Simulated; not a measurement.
All-electron atom: Fr64+ in [Ar] 3d5.

Calculated with a radial shooting solver on a logarithmic mesh with Libxc functionals: scalar-relativistic Kohn-Sham, SCAN, spin-polarised, spherical densities, finite nucleus; open shells are filled with parallel spins first (spin-orbit coupling, left out, can overturn this in heavy ions); meta-GGA in the generalised Kohn-Sham scheme; Fermi nuclear charge, rms radius 5.6951 fm.

Energy parts (Ry):
| part | energy |
|---|---|
| total | -40174.5954 |
| kinetic | 47291.4827 |
| electron-nucleus | -92016.9142 |
| Hartree | 5066.2984 |
| exchange-correlation | -515.4623 |

Orbitals (lengths in bohr, moments of r in powers of bohr):
orbital  occ.  eigenvalue (Ry)  <1/r>      <r^2>       <r^4>
1s up       1        -7795.335  111.4  0.0003056   2.624e-07
1s down     1        -7795.244  111.4  0.0003055   2.624e-07
2s up       1        -1699.985  26.35   0.004551  0.00003599
2s down     1        -1697.360  26.39   0.004541  0.00003583
2p up       3        -1489.608  22.61   0.003952  0.00003092
2p down     3        -1487.359  22.64   0.003940  0.00003073
3s up       1        -640.2574  10.20    0.02707    0.001083
3s down     1        -636.8383  10.16    0.02721    0.001094
3p up       3        -579.4672  9.143    0.02778    0.001179
3p down     3        -576.0938  9.103    0.02795    0.001193
3d up       5        -528.9588  8.531    0.02227   0.0008281

The highest occupied level is 3d up at -7196.9 eV. For comparison, the ionisation energy in NIST's Atomic Spectra Database is 7172 eV (theoretical). In exact Kohn-Sham theory the highest level is minus the ionisation energy, but local and semilocal functionals leave it too shallow, through self-interaction and a potential that decays too fast; potentials with the right tail come closer. The density falls to 0.001 e/bohr^3 at r = 0.52 bohr.

Empty levels of this run are not shown, since the potential may be unsettled where no density lies.

Time and hardware: the run behind this took 0.14 s on one thread (processor not recorded).
